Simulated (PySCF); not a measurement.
## Es⁹⁷⁺ (einsteinium, charge +97): Hartree-Fock from Schrödinger to Dirac-Coulomb-Breit

Occupied: 1s1/2. Hartree-Fock calculated with PySCF 2.14 in an uncontracted even-tempered set (18 s from 35 bohr⁻², ratio 2.3; 16 p from 42 bohr⁻², ratio 2.3), Gaussian nucleus throughout. NR is non-relativistic, sf-X2C the spin-free one-electron X2C Hamiltonian, X2C adds the bare one-electron spin-orbit term, X2C-SNSO screens it by Boettger's factors, DC is four-component Dirac-Coulomb, and the Gaunt and Breit terms are added at first order (total energies over the DC spinors, levels after relaxing the spinors in that mean field). QED terms are absent. Levels marked empty are virtual spinors of this ion.

| Hamiltonian | E (hartree) |
| --- | --- |
| NR | -9737.7079 |
| sf-X2C | -11470.8268 |
| X2C | -11470.8268 |
| X2C-SNSO | -11470.8268 |
| DC | -11479.8025 |
| DC+Gaunt | -11464.1759 |
| DC+Breit | -11464.1759 |

```json
{"level (eV)": "1s1/2", "NR": "-131649.6", "sf-X2C": "-154865.1", "X2C": "-154865.1", "X2C-SNSO": "-154865.1", "DC": "-155107.7", "DC+Gaunt": "-154685.0", "DC+Breit": "-154685.0"}
{"level (eV)": "2s1/2 (empty)", "NR": "-32269.6", "sf-X2C": "-39527.9", "X2C": "-39527.9", "X2C-SNSO": "-39527.9", "DC": "-39561.9", "DC+Gaunt": "-39510.2", "DC+Breit": "-39516.8"}
{"level (eV)": "2p1/2 (empty)", "NR": "-32084.8", "sf-X2C": "-34627.3", "X2C": "-39309.5", "X2C-SNSO": "-39242.9", "DC": "-39241.1", "DC+Gaunt": "-39134.7", "DC+Breit": "-39147.3"}
{"level (eV)": "2p3/2 (empty)", "NR": "-32084.8", "sf-X2C": "-34627.3", "X2C": "-33113.9", "X2C-SNSO": "-33127.5", "DC": "-33142.9", "DC+Gaunt": "-33099.3", "DC+Breit": "-33112.0"}
{"level (eV)": "3s1/2 (empty)", "NR": "-14295.2", "sf-X2C": "-16777.0", "X2C": "-16777.0", "X2C-SNSO": "-16777.0", "DC": "-16786.7", "DC+Gaunt": "-16772.6", "DC+Breit": "-16774.5"}
```

Question: How large are the two-electron picture-change error of X2C and the Breit correction in the total energy?

Answer: X2C-1e lies 8.9756 hartree above Dirac-Coulomb; Gaunt adds 15.6266 and the full Breit term 15.6266 hartree.

```json
{"interval (eV)": "2p3/2 − 2p1/2", "X2C": "6196", "X2C-SNSO": "6115", "DC": "6098", "DC+Gaunt": "6035", "DC+Breit": "6035"}
```

Weight of the small component: 1s1/2 0.152, 2s1/2 0.0387, 2p1/2 0.0387, 2p3/2 0.0326, 3s1/2 0.0164.

Koopmans' value for the highest occupied level at DC+Breit: 154685.0 eV, against an ionisation energy of 154344 ± 6 eV (theoretical estimate listed by NIST; NIST Atomic Spectra Database, ionization energies); the former lacks relaxation, correlation, QED and recoil.

The whole ladder took 120 s of wall time on 1 thread of Intel(R) Xeon(R) Platinum 8375C CPU @ 2.90GHz (shared host), launched as `OMP_NUM_THREADS=1 python relrun2.py TASK.json OUT` (a driver that calls PySCF for each Hamiltonian).

Dirac-Coulomb iterations, started from the X2C spinors:

```
with_ssss True, with_gaunt False, with_breit False
light speed = 137.03599967994
init E= -11203.1027322439
cycle= 1 E= -11479.8019792233  delta_E= -277  |g|= 6.23  |ddm|= 0.0937
cycle= 2 E= -11479.8024831403  delta_E= -0.000504  |g|= 0.00922  |ddm|= 0.00025
cycle= 3 E= -11479.8024831443  delta_E= -4.06e-09  |g|= 1.82e-05  |ddm|= 1.1e-06
```
